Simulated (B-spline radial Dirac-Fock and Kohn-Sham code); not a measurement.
**Binding energies of Am¹⁰⁺**

System: Am¹⁰⁺, configuration 1s2 2s2 2p6 3s2 3p6 3d10 4s2 4p6 4d10 4f14 5s2 5p6 5d10 5f3 6s2 6p2; nuclear rms radius 5.9048 fm (A = 243).

Level of theory: ΔSCF Dirac-Fock with Breit, self-energy and vacuum polarisation, finite nucleus, configuration average; a radial atomic solver. The model has no electron correlation. Energies are counted from the vacuum level.

All terms are in eV, carry their sign (relaxation lowers the binding energy) and add up to the binding energy; ⟨r⟩ is the mean radius of the orbital in the initial state.

| subshell | −ε (Koopmans) | relaxation | Breit | self-energy | vacuum polarisation | binding energy | ⟨r⟩ (bohr) |
| --- | --- | --- | --- | --- | --- | --- | --- |
| K (1s) | 126064.7 | -103.15 | -537.04 | -389.35 | 101.90 | 125137.0 | 0.013 |
| L1 (2s) | 24156.8 | -60.00 | -67.76 | -65.06 | 16.50 | 23980.5 | 0.054 |
| L2 (2p1/2) | 23300.5 | -66.08 | -112.23 | -6.72 | 2.17 | 23117.6 | 0.043 |
| L3 (2p3/2) | 18801.3 | -59.34 | -58.39 | -6.01 | -0.48 | 18677.1 | 0.054 |
| M1 (3s) | 6365.1 | -32.30 | -13.58 | -15.28 | 3.88 | 6307.9 | 0.140 |
| M2 (3p1/2) | 5975.2 | -33.99 | -22.89 | -1.97 | 0.56 | 5917.0 | 0.131 |
| M3 (3p3/2) | 4919.6 | -30.30 | -11.10 | -1.60 | -0.15 | 4876.5 | 0.150 |
| M4 (3d3/2) | 4310.0 | -34.12 | -9.95 | 0.96 | -0.17 | 4266.8 | 0.130 |
| M5 (3d5/2) | 4101.3 | -32.92 | -6.57 | 0.43 | -0.16 | 4062.1 | 0.135 |
| N1 (4s) | 1813.7 | -13.24 | -3.18 | -4.11 | 1.05 | 1794.2 | 0.304 |
| N2 (4p1/2) | 1634.8 | -13.45 | -5.47 | -0.44 | 0.14 | 1615.6 | 0.302 |
| N3 (4p3/2) | 1351.5 | -11.58 | -2.27 | -0.35 | -0.06 | 1337.2 | 0.337 |
| N4 (4d3/2) | 1067.4 | -11.91 | -1.71 | 0.30 | -0.06 | 1054.0 | 0.333 |
| N5 (4d5/2) | 1015.5 | -11.37 | -0.89 | 0.17 | -0.05 | 1003.4 | 0.344 |
| N6 (4f5/2) | 640.8 | -12.33 | -0.07 | 0.27 | -0.04 | 628.6 | 0.330 |
| N7 (4f7/2) | 627.0 | -12.04 | 0.29 | 0.22 | -0.04 | 615.5 | 0.336 |
| O1 (5s) | 540.5 | -3.82 | -0.74 | -1.04 | 0.27 | 535.2 | 0.628 |
| O2 (5p1/2) | 466.4 | -3.66 | -1.24 | -0.07 | 0.03 | 461.4 | 0.651 |
| O3 (5p3/2) | 396.2 | -2.92 | -0.44 | -0.05 | -0.02 | 392.8 | 0.723 |
| O4 (5d3/2) | 283.4 | -2.47 | -0.24 | 0.09 | -0.02 | 280.7 | 0.791 |
| O5 (5d5/2) | 272.4 | -2.27 | -0.08 | 0.06 | -0.02 | 270.1 | 0.816 |
| O6,7 (5f) | 152.6 | -1.24 | 0.10 | 0.05 | -0.01 | 151.5 | 1.036 |
| P1 (6s) | 193.1 | -0.55 | -0.19 | -0.27 | 0.07 | 192.2 | 1.270 |
| P2,3 (6p) | 158.0 | -0.36 | -0.17 | -0.01 | 0.00 | 157.5 | 1.489 |

For the deepest level, K (1s), the Breit terms make up -0.429 % of the binding energy, QED -0.230 % and orbital relaxation -0.082 %.

Spin-orbit splittings: 2p 4440.5 eV, 3p 1040.5 eV, 3d 204.6 eV, 4p 278.3 eV, 4d 50.65 eV, 4f 13.10 eV, 5p 68.65 eV, 5d 10.57 eV.

Going to the tabulated ground configuration of the next ion removes an electron from O6,7 (5f), computed at 151.5 eV. NIST lists 163 ± 8 eV as the ionisation energy of this species (theoretical), +11.45 eV from the computed value. Where a p, d or f shell is open in either ion the computed value averages over both j values and all terms, while the table refers to the lowest levels; that difference holds spin-orbit splitting (largest in heavy or highly charged ions), term energies where several electrons share open shells, and correlation, and it can reach 10 % or more.
